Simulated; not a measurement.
Values are calculated unless marked as measured or tabulated.
Task: All-electron atom: Fr4+ in [Xe] 4f14 5d10 6s1 6p4 (not the ground configuration). Level of theory: Dirac Kohn-Sham, HCTH/407, spin-unpolarised, spherical densities, finite nucleus; open shells are shared between the two j in proportion to 2j + 1; Fermi nuclear charge, rms radius 5.6951 fm (a radial shooting solver on a logarithmic mesh with Libxc functionals). Some entries of the table are withheld. Estimate them.

orbital,occ.,eigenvalue (hartree),r(max) (bohr),<1/r> (bohr^-1)
1s1/2,2,-3716.143,0.008958,111.2
2s1/2,2,-681.0235,0.05279,27.81
2p1/2,2,-656.1697,0.03815,(1)
2p3/2,4,-549.2937,0.04646,(2)
3s1/2,2,-169.2788,0.1486,10.17
3p1/2,2,-157.8735,0.1379,10.09
3p3/2,4,-133.6082,0.1546,8.401
3d3/2,4,(3),0.1194,8.306
3d5/2,6,(4),0.1238,7.946
4s1/2,2,-42.19319,0.3321,4.349
4p1/2,2,-37.12153,(5),4.242
4p3/2,4,-30.96998,(6),3.658
4d3/2,4,-22.72897,0.3505,3.473
4d5/2,6,-21.58151,0.3603,3.346
4f5/2,6,-10.78675,0.3114,3.052
4f7/2,8,-10.50442,0.3157,3.004
5s1/2,2,-9.72128,0.7043,1.879
5p1/2,2,(7),(8),1.766
5p3/2,4,(9),(10),1.553
5d3/2,4,-3.79579,(11),1.317
5d5/2,6,-3.60760,(12),1.272
6s1/2,1,-2.47000,1.542,0.7885
6p1/2,1.33333,-1.94626,1.695,0.7020
6p3/2,2.66667,-1.71893,1.871,0.6285

Result: 
(1) 2p1/2 <1/r> (bohr^-1): 27.79
(2) 2p3/2 <1/r> (bohr^-1): 21.37
(3) 3d3/2 eigenvalue (hartree): -114.9757
(4) 3d5/2 eigenvalue (hartree): -109.9089
(5) 4p1/2 r(max) (bohr): 0.3285
(6) 4p3/2 r(max) (bohr): 0.3615
(7) 5p1/2 eigenvalue (hartree): -7.84891
(8) 5p1/2 r(max) (bohr): 0.7300
(9) 5p3/2 eigenvalue (hartree): -6.52052
(10) 5p3/2 r(max) (bohr): 0.8027
(11) 5d3/2 r(max) (bohr): 0.8887
(12) 5d5/2 r(max) (bohr): 0.9140

Run time: the run behind this took 0.17 s on one thread (processor not recorded).
